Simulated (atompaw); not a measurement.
PBE PAW (atompaw) dataset for Mn, scalar-relativistic all-electron reference.

| Item | Value |
| --- | --- |
| Element | manganese (Mn) |
| Generator | atompaw 4.2.0.5 |
| Type | PAW |
| Functional | PBE |
| Relativity | scalar-relativistic |
| Frozen core | [Ne] |
| Valence charge | 15 |
| Reference configuration | 3s2 3p6 3d5 4s2 4p0 |
| Partial waves | 3s (bound); 4s (bound); 3p (bound); 4p (bound, empty); 3d (bound); 3d channel at 3.3 Ry |
| Local potential | troulliermartins scheme with l = 3 at 0 Ry, radius 1.60 bohr |
| Core correction | smooth core density matched at 1.70 bohr |
| Augmentation charge | besselshape compensation charge, radius 1.80 bohr; PAW radius 1.85 bohr; waves and projectors: bloechl |

All-electron outer shells of the reference configuration (PBE, scalar-relativistic, ld1.x):

```tsv
shell	level (eV)	outermost node (bohr)	outermost maximum (bohr)
2s	-743.95	0.08	0.23
2p	-630.19	–	0.19
3s	-85.88	0.34	0.74
3p	-54.59	0.31	0.75
3d	-6.77	–	0.76
4s	-5.11	1.05	2.51
4p	-1.37	1.16	3.43
```

Results:

- Cutoffs needed: 70 Ry and 90 Ry (the cutoffs (Ry, on a coarse ladder) from which the occupation-weighted sum of valence levels, in a spherical-Bessel basis at the reference potential, stays within 10 and 1 mRy of its value at 400 Ry)
- Ghost test: no extra level below or beside the all-electron valence levels (s, p, d, f tested) (spherical-Bessel basis up to 400 Ry, 20 bohr box)
- Lowest eigenvalue of the overlap operator: 0.60 (s channel)
- Overlap eigenvalues printed by atompaw (projector basis): 0.375, 1.28, 1.8, 7, 8.08, 28.5
- Share of each valence orbital outside the PAW sphere: 3s 1 %, 4s 88 %, 3p 2 %, 4p 96 %, 3d 16 %

Generation and tests took about 10 s on one core of a shared server CPU.
